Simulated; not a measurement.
Results at the PBE0-D4/def2-TZVP geometry: size of the dipole moment (B3LYP/def2-TZVPP) 1.62 D; LUMO energy (ωB97M-V/def2-TZVPP) 1.80 eV; size of the dipole moment (PBE/def2-TZVPP) 1.63 D.

Each molecule was computed in one conformer, which needn't be the lowest.

(1) Which molecule gave them?
A. `C#C[SiH2]CN`
B. `BOC[SiH](F)F`
C. `C=C[SiH]1CN1`
D. `[SiH3]N=C1CC1`

## Answers

(1) A. The others give `[SiH3]N=C1CC1`: 2.10, 1.34, 2.03; `BOC[SiH](F)F`: 1.46, 1.11, 1.30; `C=C[SiH]1CN1`: 1.89, 1.08, 1.73.

B3LYP here is the variant with VWN-RPA as its local correlation; programs differ in this.

Wall-clock times of runs on species here: PBE0-D4/def2-TZVP relaxation (4 runs), 15 to 60 s each. They ran on 4 threads of various Arm Neoverse and Intel Xeon processors. Shared hosts; development build.
